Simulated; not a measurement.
`C=[CH][SnH2][Br]` + `Cl[SiH2]Br` → `[Cl][SnH2][Br]` + `C=C[SiH2]Br`  (redistribution)

Program: an electronic-structure code. Geometries: PBE0-D4/def2-TZVP. ΔE: electronic, gas phase. CBS: MP2 limit from def2 TZ/QZ plus the TZ coupled-cluster correction, frozen cores. Functionals use def2-TZVPP. def2 core potentials past Kr. For Br, Sn outer-core shells are correlated without core-valence functions, which leaves a few kJ/mol of doubt a bond. Scalar relativity is left out up to krypton. Each species was taken in one conformer, which may not be the lowest.

```tsv
species	LC-ωPBE energy (Eh)
`C=[CH][SnH2][Br]`	-2867.33366
`Cl[SiH2]Br`	-3324.59716
`[Cl][SnH2][Br]`	-3249.50868
`C=C[SiH2]Br`	-2942.42731
```

Problem. Work out ΔE.

Solution. ΔE = (-3249.50868) + (-2942.42731) − (-2867.33366) − (-3324.59716) = -0.00517 Eh = -13.6 kJ/mol. CCSD(T)/CBS gives -9.9 kJ/mol.

Largest T1 diagnostic among the species: 0.011.

In def2-TZVPP, CCSD(T) changes the Hartree–Fock value by +17.9 kJ/mol (the triples alone add +1.7 kJ/mol) and MP2 changes it by +21.3 kJ/mol. Leaving LDA and LC-ωPBE aside and taking each functional with its dispersion term where it has one, the values, not all of them listed here, spread over 8.6 kJ/mol, from B97M-V to PBE-QIDH. LDA lies +5.4 kJ/mol from PBE without D4.

Wall times of runs on species here (5 to 9 atoms): LC-wPBE/def2-TZVPP single point, 2.7 s on 4 threads; PBE0-D4/def2-TZVP vibrational analysis (4 runs), 38 s to 2.6 min each on 2 to 4 threads. The processor was Intel Xeon at 2.6 GHz (where recorded). Some hosts were shared with other jobs. The program was a development build.
